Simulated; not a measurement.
Problem. The mean radii <r> (bohr) of the occupied orbitals of an atom or ion are listed with their occupations. Calculated with a radial shooting solver on a logarithmic mesh with Libxc functionals: scalar-relativistic Kohn-Sham, BLYP, spin-polarised, spherical densities, point nucleus.

orbital  occ.      <r>
1s          2  0.01175
2s          2  0.04879
2p          6  0.04669

Name the element and its charge. Open shells, if any, are filled with parallel spins first.

Solution. Z = 101, mendelevium, charge +91: Md91+ in [Ne]. The 1s radius gives Z: for a bare nucleus <r> = (2 gamma + 1)/(2Z) with gamma = sqrt(1 - (Z/c)^2), 0.01164 bohr for Z = 101, and screening makes it slightly larger (0.01175 here). The occupations add up to 10, and the charge is Z minus that.

Run time: the run behind this needed 0.13 s (wall time) on one thread (processor not recorded).
